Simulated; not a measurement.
`C=CC(C=C)=CC` + dimethylamine → `C=CN(C)C` + `C=C/C=C/C`  (substitution at a C–C bond)

Program: an electronic-structure code. Geometries: PBE0-D4/def2-TZVP. ΔE: electronic, gas phase. CBS: MP2 limit from def2 TZ/QZ plus the TZ coupled-cluster correction, frozen cores. DFT in def2-TZVPP. One conformer a species, not always the lowest.

CCSD(T)/CBS gives -5.8 kJ/mol.

Problem. Another level gave -6.6 kJ/mol. Which?
A. PBE0/def2-TZVPP
B. LDA (SPW92)/def2-TZVPP
C. RPA@PBE/def2-TZVPP
D. ωB97M-V/def2-TZVPP

Solution. C. RPA@PBE/def2-TZVPP -6.6, PBE0 -16.7, LDA (SPW92) -23.9, ωB97M-V -12.3 kJ/mol.

Largest T1 diagnostic among the species: 0.011.

From BLYP to BHLYP (50 % exact exchange), in def2-TZVPP and without D4, ΔE moves by +4.4 kJ/mol. The D4 term adds +4.7 kJ/mol with B3LYP and +2.8 kJ/mol with PBE0; it sums over pairs of atoms, weighted by their polarisabilities, and B3LYP, whose exchange is more repulsive, gets the larger term.

B3LYP here is the variant with VWN-RPA as its local correlation; programs differ in this.

CCSD(T)/CBS has its own doubt, a few kJ/mol and more with outer-core shells, so smaller differences from it don't rank the levels.

Wall-clock times of runs on species here: PBE0-D4/def2-TZVP vibrational analysis (3 runs), 67 s to 3.2 min each. They ran on 2 to 4 threads of Arm Neoverse V1 (where recorded). Some shared hosts; development build.
